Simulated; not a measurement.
The fermium ion Fm2+, 98 electrons, occupied as [Rn] 5f12. Method: scalar-relativistic Kohn-Sham, PBEsol, spin-polarised, spherical densities, finite nucleus; open shells are filled with parallel spins first (spin-orbit coupling, left out, can overturn this in heavy ions); Fermi nuclear charge, rms radius 5.89 fm (estimated from 0.836 A^(1/3) + 0.57 fm); computed with a radial shooting solver on a logarithmic mesh with Libxc functionals.

Unscreened Slater integrals over Kohn-Sham orbitals (hartree). They are taken over the spin-up orbitals. Empty in this configuration: 7s.

F0(5f,5f): 0.83065
F2(5f,5f): 0.40700
F4(5f,5f): 0.26438
F6(5f,5f): 0.19369
F0(5f,6p): 0.64446
F2(5f,6p): 0.27754
G2(5f,6p): 0.17954
G4(5f,6p): 0.13195
F0(5f,6s): 0.75806
G3(5f,6s): 0.23262
F0(5f,7s): 0.35429
G3(5f,7s): 0.021292
F0(6p,6p): 0.56636
F2(6p,6p): 0.30881
F0(6p,6s): 0.62576
G1(6p,6s): 0.37818
F0(6p,7s): 0.34085
G1(6p,7s): 0.039509
F0(6s,6s): 0.71870
F0(6s,7s): 0.35032
G0(6s,7s): 0.014682
F0(7s,7s): 0.28107

Derived for the open shells (J is the average intra-shell exchange parameter used in DFT+U). 5f: F4/F2 = 0.650, F6/F2 = 0.476, J = (286 F2 + 195 F4 + 250 F6)/6435 = 0.03363 hartree.

Timing: the calculation behind this needed 0.47 s of wall time on one thread (processor not recorded).
